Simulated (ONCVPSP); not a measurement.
Logarithmic derivatives: Np (Z = 93), ONCV

- Element: neptunium (Np)
- Generator: ONCVPSP 4.0.1
- Type: optimised norm-conserving Vanderbilt (ONCV)
- Functional: PBE
- Relativity: non-relativistic
- Frozen core: [Xe] 4f14 5d10
- Valence charge: 15
- Reference configuration: 5f4 6s2 6p6 6d1 7s2
- Partial waves: 6s+7s: rc 2.50 bohr, ncon 4, nbas 8, qcut 5.4 1/bohr, 2 projectors; 6p: rc 2.65 bohr, ncon 4, nbas 7, qcut 5 1/bohr, 2 projectors, debl 0.6 Ha; 6d: rc 4.00 bohr, ncon 5, nbas 10, qcut 4 1/bohr, 1 projector; 5f: rc 1.20 bohr, ncon 4, nbas 7, qcut 15.6 1/bohr, 2 projectors, debl 2.8 Ha
- Local potential: polynomial inside 0.85 bohr (lpopt 3, dvloc0 6 Ha)
- Core correction: polynomial model core, fcfact 0.5

In the p channel the program set the typed energies aside and used -0.839, 0.250 Ha.

The phase is arctan(r·R′/R) of the radial function R(r), unwrapped; energies in Ha, scanned from -3 to 5 Ha. A pole is an energy at which the radial function vanishes at the test radius. The pseudo phase is shifted by a multiple of π to meet the all-electron one at the reference energy, and phase errors are pseudo minus all-electron; the curves can meet again beyond the range given. Levels narrower than the energy grid can be missing from the lists of poles. Where the grid stepped over a known ghost or core level, its pole and its step of π were put in at the level’s energy.

Q: For each channel, where are the poles, and over which energies does the pseudopotential scatter like the atom?

A:

| channel | radius (bohr) | reference energy (Ha) | poles, all-electron | poles, pseudo | unbroken range about the reference energy with phases within 0.05 rad | phase error 1 Ha above the reference energy (rad) |
| --- | --- | --- | --- | --- | --- | --- |
| s | 2.54 | -0.13 | -1.10, 3.34 | -1.10, 2.96, 4.09 | below 3.1 | -0.006 |
| p | 2.69 | -0.84 | -0.55, 3.30 | -0.55, 3.20 | below 4.2 | -0.000 |
| d | 4.07 | -0.14 | -0.03, 1.38, 3.63 | -2.28, -0.03, 1.37, 3.45 | -2.3 to 2.1 | +0.001 |
| f | 1.22 | -0.41 | 2.60 | 2.60 | below 1.3 | -0.001 |

Note: ghosts flagged at negative energy: s at -420.7 eV, p at -145.1 eV, d at -62.1 eV; GHOST(+) flagged for f at 36.7 eV, s at 96.8 eV. A true bound ghost makes a file unfit for plane-wave use.

Phases in the f channel:

```
E (Ha)  all-electron  pseudo
 -2.98         0.786   0.779
 -2.54         0.596   0.588
 -2.10         0.307   0.300
 -1.66        -0.094  -0.100
 -1.22        -0.520  -0.522
 -0.78        -0.853  -0.853
 -0.34        -1.075  -1.075
  0.10        -1.222  -1.223
  0.54        -1.325  -1.326
  0.98        -1.400  -1.402
  1.42        -1.459  -1.453
  1.86        -1.506  -1.506
  2.30        -1.546  -1.546
  2.74        -1.581  -1.581
  3.18        -1.614  -1.613
  3.62        -1.645  -1.643
  4.06        -1.675  -1.672
  4.50        -1.706  -1.701
  4.94        -1.739  -1.732
```

The phases are scanned on a grid, which can step over a narrow ghost, so a range of agreement may be shorter than given.

Timing: the ONCVPSP run behind this needed 5.1 s of wall time on one thread (processor not recorded).
